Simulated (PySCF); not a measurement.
Compound: In(NHMe2)2H3, C4H17InN2.
Bonds: In1–N2, In1–N12, N2–C3, N2–C4, N12–C13, N12–C14. Hydrogens: H22, H23, H24 on In1; H5 on N2; H6, H7, H8 on C3; H9, H10, H11 on C4; H15 on N12; H16, H17, H18 on C13; H19, H20, H21 on C14.

The closed-shell ground state was solved at several levels (PySCF, density fitting, gas phase). Geometry: PBE0-D3(BJ)/def2-SVP; no solvent, vibrations or thermal averaging. Atoms past krypton carry effective core potentials; spin–orbit coupling is left out.

```tsv
level	basis functions	HOMO (eV)	LUMO (eV)	gap (eV)	dipole (D)
PBE0/pcSseg-1 (def2-TZVP on In)	237	-6.74	0.54	7.28	0.10
CAM-B3LYP/def2-SVPD	288	-8.10	0.72	8.82	0.14
```

(1) Estimate the row for KT2/pcSseg-1 (def2-TZVP on In), a basis of 237 functions; the other rows only guide the guess.

(2) Over all these levels, which gives the widest orbital gap and which the narrowest?

(3) How far do the dipole and the HOMO energy spread over the levels?

Results:

(1) HOMO -5.57 eV, LUMO -0.32 eV, gap 5.25 eV, dipole 0.09 D.

(2) CAM-B3LYP/def2-SVPD (range-separated hybrid) has the widest, 8.82 eV, and KT2/pcSseg-1 (def2-TZVP on In) (GGA) the narrowest, 5.25 eV. Functional and basis both differ between the two, so the spread mixes both effects.

(3) The dipole runs from 0.09 to 0.14 D (mean 0.11 D) and the HOMO from -8.10 to -5.57 eV.

Wall times with 24 atoms in the input: PBE0/pcSseg-1 In:def2-TZVP NMR shielding, 56 s; KT2/pcSseg-1 In:def2-TZVP NMR shielding, 65 s; TDDFT CAM-B3LYP/def2-SVPD, 2.4 min. They ran on one thread of Arm Neoverse V2. The times give a sense of scale, and aren't a controlled comparison. The hosts were shared with other jobs.
